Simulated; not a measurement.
Harmonic frequencies (cm⁻¹) at PBE0-D4/def2-TZVP from the program: 174, 240, 381, 484, 518, 587, 632, 665, 740, 822, 874, 988, 1008, 1044, 1101, 1165, 1294, 1345, 1612, 2128, 2158, 3073, 3137, 3216.

Q: Which molecule is it?
A. `CB(Cl)CBr`
B. `C#[C][GeH]([CH3])[F]`
C. `F[CH]1C=[CH][GeH2]1`
D. `FC1=C[CH]1[GeH3]`

A: C.

Wall times of runs on species here: PBE0-D4/def2-TZVP vibrational analysis (4 runs), 2.5 to 3.4 min each. They ran on 4 threads of Arm Neoverse V1 (where recorded). Some shared hosts; development build.
